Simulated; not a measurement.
Results at the PBE0-D4/def2-TZVP geometry: HOMO–LUMO gap (ωB97M-V/def2-TZVPP) 11.14 eV; size of the dipole moment (ωB97M-V/def2-TZVPP) 2.24 D; HOMO energy (ωB97M-V/def2-TZVPP) -10.72 eV.

Each molecule was computed in one conformer, which needn't be the lowest.

Q: Which molecule gave them?
A. `[CH3][Ti]([OH])([F])[F]`
B. `C[Se][Ti]([Cl])([Cl])[Cl]`
C. `C[N](C)[Ti]([F])([N](C)C)[N](C)C`
D. `CC(C)[NH][Ti]([Cl])([Cl])[Cl]`

A: A. The others give `C[Se][Ti]([Cl])([Cl])[Cl]`: 8.18, 1.97, -9.49; `C[N](C)[Ti]([F])([N](C)C)[N](C)C`: 9.90, 2.22, -8.46; `CC(C)[NH][Ti]([Cl])([Cl])[Cl]`: 9.31, 3.88, -10.09.

Wall times of runs on species here: PBE0-D4/def2-TZVP vibrational analysis (3 runs), 77 s to 4.6 min each. They ran on 2 to 5 threads of AMD EPYC 7R13 or Intel Xeon 6975P-C, plus one NVIDIA H100 GPU for 2 of the runs. Shared hosts and GPUs; development build.
